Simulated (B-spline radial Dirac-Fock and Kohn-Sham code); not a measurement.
X-ray scattering factor of Th³⁺

System: thorium as Th³⁺ in the configuration 1s2 2s2 2p6 3s2 3p6 3d10 4s2 4p6 4d10 4f14 5s2 5p6 5d10 5f1 6s2 6p6, inside a Watson sphere of charge -3 and radius 2.4 Å (a model of the Madelung potential; inside it an electron's potential energy is raised by 18.0 eV).

Method: Dirac-Fock densities. Computed with an atomic code on a B-spline grid. f₀ is the Fourier transform of the spherical electron density, S the Waller-Hartree incoherent function, and s = sin θ/λ.

```
s (Å⁻¹)      f₀       S
      0  87.000   0.000
   0.05  86.051   0.969
    0.1  83.424   3.391
   0.15  79.660   6.358
    0.2  75.386   9.334
   0.25  71.097  12.207
    0.3  67.075  14.942
   0.35  63.413  17.467
    0.4  60.093  19.747
   0.45  57.057  21.827
    0.5  54.246  23.783
    0.6  49.159  27.512
    0.7  44.688  31.040
    0.8  40.789  34.318
    0.9  37.399  37.318
      1  34.429  40.018
    1.1  31.787  42.413
    1.2  29.401  44.536
    1.4  25.248  48.201
    1.6  21.843  51.404
    1.8  19.165  54.324
      2  17.142  57.021
    2.5  14.014  62.861
      3  11.979  67.324
    3.5  10.123  70.570
      4   8.441  72.999
      5   6.113  76.492
      6   4.980  78.921
```

f₀ starts at the number of electrons, 87, and has fallen to half at s ≈ 0.73 Å⁻¹. The sum of ⟨r²⟩ over the electrons is 52.54 bohr².
